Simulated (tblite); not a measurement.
C6H5F3N2S.
Bonds: F1–C2, C2–F3, C2–F4, C2–C5, C5–S6 (aromatic), S6–N7 (aromatic), N7–N8 (aromatic), N8–C9 (aromatic), C9–C10, C10–C11, C11–C12, C5–C9 (aromatic), C10–C12. Hydrogens: H13 on C10; H14, H15 on C11; H16, H17 on C12.

The geometry is computed with GFN2-xTB (gas phase).

(1) Give the optimised bond lengths and angles.

## Answers

(1) 
```
               bond  length (pm)
F1–C2, C2–F3, C2–F4        134.4
              C2–C5        148.2
              C5–S6        171.6
              S6–N7        164.5
              N7–N8        125.5
              N8–C9        134.8
             C9–C10        145.9
   C10–C11, C10–C12        151.1
            C11–C12        148.7
              C5–C9        138.8
            C10–H13        108.1
   C11–H14, C12–H17        107.9
   C11–H15, C12–H16        107.9
```

Bonds in one row agree within 1 pm and their mean is given. A selection of angles:
```
      angle  degrees
   F1–C2–F3    106.6
   F1–C2–C5    112.8
   F3–C2–F4    105.8
   F3–C2–C5    112.2
   C2–C5–S6    124.1
   C2–C5–C9    127.5
   S6–C5–C9    108.4
   C5–S6–N7     90.7
   S6–N7–N8    114.4
   N7–N8–C9    115.4
  N8–C9–C10    121.5
   C5–C9–N8    111.1
  C5–C9–C10    127.3
 C9–C10–C11    118.1
C11–C10–C12     59.0
C10–C11–C12     60.5
```

Torsions: F1–C2–C5–S6 -1° (synperiplanar); N8–C9–C10–C11 34° (synclinal); C9–C10–C11–C12 -108° (anticlinal); C9–C10–C12–C11 107° (anticlinal).

The C–C distances run from 1.388 Å (C5–C9, aromatic) to 1.511 Å (C10–C11, drawn single), a spread of 0.123 Å. The 3-membered ring C10–C11–C12 has internal angles of 59.0° to 60.5°. The 5-membered ring C5–S6–N7–N8–C9 has internal angles of 90.7° to 115.4°; it is planar, 0.00 Å rms from its mean plane, widest ring torsion 0°. S6 (ring sulfur) is bent (angle 90.7°). Of the pairs four or more bonds apart, N8···H15 is among the closest relative to their van der Waals radii: 2.66 Å, 97 % of the sum of Bondi's values.

Point group: Cs (every atom within 0.08 Å of its image). Its GFN2-xTB frequencies are all real (lowest 25 cm⁻¹). The numbers are those of one conformer.
